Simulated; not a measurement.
Md24+, configuration [Xe] 4f14 5d9.

Calculated with a radial shooting solver on a logarithmic mesh with Libxc functionals: scalar-relativistic Kohn-Sham, PBE, spin-polarised, spherical densities, finite nucleus; open shells are filled with parallel spins first (spin-orbit coupling, left out, can overturn this in heavy ions); Fermi nuclear charge, rms radius 5.89 fm (estimated from 0.836 A^(1/3) + 0.57 fm).

Energy parts (hartree):
total: -35403.0004
kinetic: 43543.8379
electron-nucleus: -89641.7386
Hartree: 11231.1190
exchange-correlation: -536.2188

Orbitals (lengths in bohr, moments of r in powers of bohr; <r^-3> diverges for s and p1/2):
orbital  occ.  eigenvalue (hartree)  <r^-3>
1s up       1             -5395.253       -
1s down     1             -5395.253       -
2s up       1             -1064.738       -
2s down     1             -1064.725       -
2p up       3             -856.2759   71450
2p down     3             -856.2651   71450
3s up       1             -292.9667       -
3s down     1             -292.9613       -
3p up       3             -236.2821   18010
3p down     3             -236.2762   18010
3d up       5             -194.0440    1818
3d down     5             -194.0347    1818
4s up       1             -94.25908       -
4s down     1             -94.24816       -
4p up       3             -75.74116    5012
4p down     3             -75.73137    5011
4d up       5             -59.60631   471.4
4d down     5             -59.59466   471.4
4f up       7             -43.47969   109.9
4f down     7             -43.46760   109.9
5s up       1             -37.47539       -
5s down     1             -37.42976       -
5p up       3             -31.18815    1445
5p down     3             -31.13597    1447
5d up       5             -25.18248   127.2
5d down     4             -25.12913   127.2
6s up       0             -19.53120       -
6s down     0             -19.50081       -
6p up       0             -16.99964   545.6
6p down     0             -16.97502   544.3

The highest occupied level is 5d down at -683.80 eV. The spin density at the nucleus is -38.70 e/bohr^3 (1s -1.37, 2s -13.16, 3s 2.57, 4s 11.40, 5s -38.14).

The run behind this needed 0.27 s of wall time on one thread (processor not recorded).
